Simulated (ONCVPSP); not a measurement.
# U (Z = 92) ONCV: all-electron and pseudo phase curves

* Element: U (Z = 92)
* Generator: ONCVPSP 4.0.1
* Type: optimised norm-conserving Vanderbilt (ONCV)
* Functional: PBE
* Relativity: scalar-relativistic
* Frozen core: [Xe] 4f14 5d10
* Valence charge: 14
* Reference configuration: 5f3 6s2 6p6 6d1 7s1.5 (charge +0.5)
* Partial waves: 6s+7s: rc 2.45 bohr, ncon 3, nbas 8, qcut 4.6 1/bohr, 2 projectors; 6p: rc 2.90 bohr, ncon 4, nbas 8, qcut 5.7 1/bohr, 2 projectors, debl 3.3 Ha; 6d: rc 3.10 bohr, ncon 5, nbas 8, qcut 3.3 1/bohr, 2 projectors, debl 3.9 Ha; 5f: rc 1.30 bohr, ncon 3, nbas 7, qcut 8.2 1/bohr, 2 projectors, debl 1 Ha
* Local potential: polynomial inside 1.20 bohr (lpopt 4, dvloc0 2 Ha)
* Core correction: none

The phase is arctan(r·R′/R) of the radial function R(r), unwrapped; energies in Ha, scanned from -3 to 5 Ha. A pole is an energy at which the radial function vanishes at the test radius. The pseudo phase is shifted by a multiple of π to meet the all-electron one at the reference energy, and phase errors are pseudo minus all-electron; the curves can meet again beyond the range given. Levels narrower than the energy grid can be missing from the lists of poles. Where the grid stepped over a known ghost or core level, its pole and its step of π were put in at the level’s energy.

Problem. For each channel, where are the poles, and over which energies does the pseudopotential scatter like the atom?

Solution.

```csv
channel,radius (bohr),reference energy (Ha),"poles, all-electron","poles, pseudo",unbroken range about the reference energy with phases within 0.05 rad,phase error 1 Ha above the reference energy (rad)
s,2.49,-0.25,"-1.71, 2.73","-1.71, -0.71, 2.69",-0.7 to 4.1,+0.002
p,2.94,-0.96,"-0.82, 2.23","-0.82, 2.23, 3.32",below 3.2,-0.008
d,3.14,-0.18,"0.25, 2.97","0.24, 2.96",below 1.1,-0.010
f,1.32,-0.23,2.33,2.33,the whole range,-0.000
```

Note: ghosts flagged at negative energy: s at -19.4 eV; GHOST(+) flagged for p at 91.1 eV, d at 156.3 eV. A true bound ghost makes a file unfit for plane-wave use.

Phases in the f channel:

| E (Ha) | all-electron | pseudo |
| --- | --- | --- |
| -2.98 | 0.982 | 0.982 |
| -2.76 | 0.930 | 0.930 |
| -2.54 | 0.866 | 0.866 |
| -2.32 | 0.786 | 0.785 |
| -2.10 | 0.684 | 0.683 |
| -1.88 | 0.552 | 0.552 |
| -1.66 | 0.384 | 0.383 |
| -1.44 | 0.172 | 0.171 |
| -1.22 | -0.075 | -0.076 |
| -1.00 | -0.335 | -0.336 |
| -0.78 | -0.576 | -0.576 |
| -0.56 | -0.777 | -0.778 |
| -0.34 | -0.938 | -0.938 |
| -0.12 | -1.062 | -1.063 |
| 0.10 | -1.160 | -1.161 |
| 0.32 | -1.238 | -1.238 |
| 0.54 | -1.301 | -1.301 |
| 0.76 | -1.353 | -1.353 |
| 0.98 | -1.396 | -1.397 |
| 1.20 | -1.434 | -1.434 |
| 1.42 | -1.467 | -1.467 |
| 1.64 | -1.496 | -1.496 |
| 1.86 | -1.522 | -1.522 |
| 2.08 | -1.546 | -1.546 |
| 2.30 | -1.568 | -1.568 |
| 2.52 | -1.589 | -1.589 |
| 2.74 | -1.609 | -1.609 |
| 2.96 | -1.628 | -1.628 |
| 3.18 | -1.647 | -1.647 |
| 3.40 | -1.666 | -1.666 |
| 3.62 | -1.685 | -1.685 |
| 3.84 | -1.704 | -1.704 |
| 4.06 | -1.724 | -1.724 |
| 4.28 | -1.745 | -1.745 |
| 4.50 | -1.767 | -1.767 |
| 4.72 | -1.791 | -1.791 |
| 4.94 | -1.817 | -1.817 |

The phases are scanned on a grid, which can step over a narrow ghost, so a range of agreement may be shorter than given.

Timing: the ONCVPSP run behind this took 8.1 s (wall time) on one thread (processor not recorded).
